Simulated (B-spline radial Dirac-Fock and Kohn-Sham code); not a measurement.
# How the binding energies of Rf¹³⁺ add up

System: the Rf¹³⁺ ion in the configuration [Rn] 5f5 (tabulated as the ground configuration, which this calculation does not bear out); nuclear rms radius 5.9532 fm (A = 267).

Input file task.json (cfg lists n, l and occupation; rrms is the nuclear radius in fm):

```json
{"items": [{
  "Z": 104,
  "q": 13,
  "cfg": [[1, 0, 2], [2, 0, 2], [2, 1, 6], [3, 0, 2], [3, 1, 6], [3, 2, 10], [4, 0, 2], [4, 1, 6], [4, 2, 10], [4, 3, 14], [5, 0, 2], [5, 1, 6], [5, 2, 10], [5, 3, 5], [6, 0, 2], [6, 1, 6]],
  "A": 267,
  "rrms": 5.9532,
  "do": ["binding"]
}]}
```

Launch: `python xray_run.py task.json out`

Calculated with an atomic code on a B-spline grid, using Dirac-Fock (average of configuration) total-energy differences with a finite nucleus, the Breit interaction including its frequency dependence, and self-energy and vacuum-polarisation corrections. No correlation. Energies are counted from the vacuum level.

All terms are in eV, carry their sign (relaxation lowers the binding energy) and add up to the binding energy; ⟨r⟩ is the mean radius of the orbital in the initial state.

```csv
subshell,−ε (Koopmans),relaxation,Gaunt,retardation,QED,binding energy,⟨r⟩ (bohr)
K (1s),158340.5,-112.41,-825.67,80.56,-399.73,157083.3,0.011
L1 (2s),31501.9,-64.37,-108.26,8.93,-72.01,31266.2,0.046
L2 (2p1/2),30507.9,-71.44,-179.89,14.88,-10.70,30260.8,0.037
L3 (2p3/2),23311.7,-62.11,-105.02,26.94,-10.37,23161.1,0.049
M1 (3s),8558.0,-34.60,-22.80,2.01,-16.70,8486.0,0.121
M2 (3p1/2),8098.9,-36.61,-37.09,2.38,-2.97,8024.7,0.113
M3 (3p3/2),6374.5,-31.59,-21.07,5.70,-2.94,6324.6,0.134
M4 (3d3/2),5670.8,-35.82,-16.17,1.66,1.06,5621.5,0.115
M5 (3d5/2),5352.7,-34.28,-11.47,1.81,0.32,5309.1,0.121
N1 (4s),2583.9,-14.63,-5.69,0.51,-4.62,2559.5,0.261
N2 (4p1/2),2367.0,-14.98,-9.31,0.55,-0.69,2342.6,0.257
N3 (4p3/2),1884.6,-12.49,-4.74,1.45,-0.73,1868.1,0.296
N4 (4d3/2),1546.3,-13.05,-2.97,0.25,0.35,1530.8,0.289
N5 (4d5/2),1462.3,-12.37,-1.79,0.30,0.16,1448.6,0.300
N6 (4f5/2),1017.2,-13.74,-0.24,-0.12,0.36,1003.5,0.281
N7 (4f7/2),993.7,-13.38,0.31,-0.11,0.28,980.8,0.287
O1 (5s),832.9,-4.69,-1.44,0.12,-1.27,825.6,0.524
O2 (5p1/2),737.5,-4.54,-2.32,0.11,-0.14,730.7,0.536
O3 (5p3/2),605.1,-3.50,-1.07,0.37,-0.16,600.7,0.610
O4 (5d3/2),460.4,-3.16,-0.49,0.03,0.12,456.9,0.650
O5 (5d5/2),439.7,-2.91,-0.22,0.05,0.07,436.7,0.673
"O6,7 (5f)",274.6,-2.10,0.21,-0.04,0.09,272.7,0.783
P1 (6s),317.5,-0.75,-0.39,0.03,-0.36,316.1,1.023
P2 (6p1/2),278.3,-0.73,-0.60,0.02,-0.04,276.9,1.073
P3 (6p3/2),241.7,-0.48,-0.28,0.10,-0.04,241.0,1.208
```

For the deepest level, K (1s), the Breit terms make up -0.474 % of the binding energy, QED -0.254 % and orbital relaxation -0.072 %.

Spin-orbit splittings: 2p 7099.7 eV, 3p 1700.1 eV, 3d 312.5 eV, 4p 474.5 eV, 4d 82.24 eV, 4f 22.73 eV, 5p 129.9 eV, 5d 20.19 eV.
